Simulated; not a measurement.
The numbers below are computed, except where a source is named.
All-electron atom: the radon ion Rn3+ in [Hg] 6p2 7s1 (not the ground configuration).

Code: a radial shooting solver on a logarithmic mesh with Libxc functionals. Model: scalar-relativistic Kohn-Sham, r2SCAN, spin-polarised, spherical densities, finite nucleus; open shells are filled with parallel spins first (spin-orbit coupling, left out, can overturn this in heavy ions); meta-GGA in the generalised Kohn-Sham scheme; Fermi nuclear charge, rms radius 5.6915 fm.

Energy parts (eV):
total: -640755.66
kinetic: 734290.58
electron-nucleus: -1604232.77
Hartree: 240584.85
exchange-correlation: -11398.32

Orbitals (lengths in bohr, moments of r in powers of bohr):
| orbital | occ. | eigenvalue (eV) | <r> |
|---|---|---|---|
| 1s up | 1 | -98705.45 | 0.01504 |
| 1s down | 1 | -98705.35 | 0.01504 |
| 2s up | 1 | -18036.99 | 0.06324 |
| 2s down | 1 | -18036.97 | 0.06324 |
| 2p up | 3 | -15302.19 | 0.05800 |
| 2p down | 3 | -15302.14 | 0.05800 |
| 3s up | 1 | -4463.987 | 0.1630 |
| 3s down | 1 | -4463.951 | 0.1630 |
| 3p up | 3 | -3687.572 | 0.1659 |
| 3p down | 3 | -3687.524 | 0.1659 |
| 3d up | 5 | -2940.850 | 0.1506 |
| 3d down | 5 | -2940.801 | 0.1506 |
| 4s up | 1 | -1099.465 | 0.3565 |
| 4s down | 1 | -1099.365 | 0.3565 |
| 4p up | 3 | -844.2281 | 0.3813 |
| 4p down | 3 | -844.1263 | 0.3812 |
| 4d up | 5 | -562.0194 | 0.3986 |
| 4d down | 5 | -561.9027 | 0.3985 |
| 4f up | 7 | -254.9980 | 0.4072 |
| 4f down | 7 | -254.8691 | 0.4071 |
| 5s up | 1 | -240.9162 | 0.7707 |
| 5s down | 1 | -240.6368 | 0.7711 |
| 5p up | 3 | -166.4398 | 0.8709 |
| 5p down | 3 | -166.2313 | 0.8707 |
| 5d up | 5 | -82.9153 | 1.070 |
| 5d down | 5 | -82.4823 | 1.062 |
| 6s up | 1 | -55.8898 | 1.765 |
| 6s down | 1 | -53.3712 | 1.741 |
| 6p up | 2 | -38.6496 | 2.123 |
| 6p down | 0 | -35.5236 | 2.086 |
| 7s up | 1 | -20.5085 | 3.729 |

The highest occupied level is 7s up at -20.509 eV. The configuration is held as typed, so some empty levels lie below it. The electron density at the nucleus is 4.093e+06 e/bohr^3 (large components only). Summed over all electrons, <r^2> = 58.13 bohr^2, which gives a Langevin (diamagnetic) susceptibility term of -46 x 10^-6 cm^3/mol.

The calculation behind this took 0.26 s (wall time) on one thread (processor not recorded).
